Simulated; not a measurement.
Sm3+, 59 electrons, occupied as [Xe] 4f5 (the NIST ground configuration).

Calculated with a radial shooting solver on a logarithmic mesh with Libxc functionals: Dirac Kohn-Sham, PBE, spin-unpolarised, spherical densities, finite nucleus; open shells fill j = l - 1/2 first; Fermi nuclear charge, rms radius 5.0819 fm.

Energy parts (hartree):
part                       energy
total                 -10432.3817
kinetic                11310.7275
electron-nucleus      -25495.3278
Hartree                 3987.6301
exchange-correlation    -235.4115

Orbitals (lengths in bohr, moments of r in powers of bohr; <r^-3> diverges for s and p1/2; r(max) is where P^2 peaks):
| orbital | occ. | eigenvalue (hartree) | <1/r> | <r^4> | r(max) | <r^-3> |
|---|---|---|---|---|---|---|
| 1s1/2 | 2 | -1714.599 | 68.81 | 1.318e-06 | 0.01449 | - |
| 2s1/2 | 2 | -281.0094 | 16.35 | 0.0002114 | 0.08231 | - |
| 2p1/2 | 2 | -266.4267 | 16.33 | 0.0001315 | 0.06237 | - |
| 2p3/2 | 4 | -244.2744 | 14.56 | 0.0001696 | 0.06800 | 8887 |
| 3s1/2 | 2 | -62.48083 | 5.944 | 0.008330 | 0.2339 | - |
| 3p1/2 | 2 | -56.20257 | 5.859 | 0.007630 | 0.2209 | - |
| 3p3/2 | 4 | -51.71768 | 5.412 | 0.009234 | 0.2329 | 1855 |
| 3d3/2 | 4 | -40.82490 | 5.285 | 0.006800 | 0.1858 | 309.4 |
| 3d5/2 | 6 | -39.85108 | 5.173 | 0.007215 | 0.1891 | 277.2 |
| 4s1/2 | 2 | -13.33602 | 2.479 | 0.2075 | 0.5396 | - |
| 4p1/2 | 2 | -10.92644 | 2.374 | 0.2384 | 0.5453 | - |
| 4p3/2 | 4 | -9.93810 | 2.224 | 0.2876 | 0.5708 | 409.9 |
| 4d3/2 | 4 | -5.96959 | 2.007 | 0.4206 | 0.5820 | 57.68 |
| 4d5/2 | 6 | -5.79226 | 1.970 | 0.4469 | 0.5903 | 51.05 |
| 4f5/2 | 5 | -1.19676 | 1.444 | 2.790 | 0.6031 | 6.901 |
| 4f7/2 | 0 | -1.17473 | 1.429 | 2.937 | 0.6078 | 6.678 |
| 5s1/2 | 2 | -2.60651 | 0.9664 | 6.626 | 1.248 | - |
| 5p1/2 | 2 | -1.93586 | 0.8608 | 10.48 | 1.356 | - |
| 5p3/2 | 4 | -1.79185 | 0.8104 | 12.83 | 1.426 | 59.31 |

The highest occupied level is 4f5/2 at -32.566 eV. For comparison, the ionisation energy in NIST's Atomic Spectra Database is 41.6 eV (semi-empirical). In exact Kohn-Sham theory the highest level is minus the ionisation energy, but local and semilocal functionals leave it too shallow, through self-interaction and a potential that decays too fast; potentials with the right tail come closer. Summed over all electrons, <r^2> = 36.26 bohr^2, which gives a Langevin (diamagnetic) susceptibility term of -28.7 x 10^-6 cm^3/mol.

Beside tabulated values, note that spin-unpolarised runs miss the spin-polarisation part of the exchange energy of open shells.

Run time: the run behind this took 0.2 s on one thread (processor not recorded).
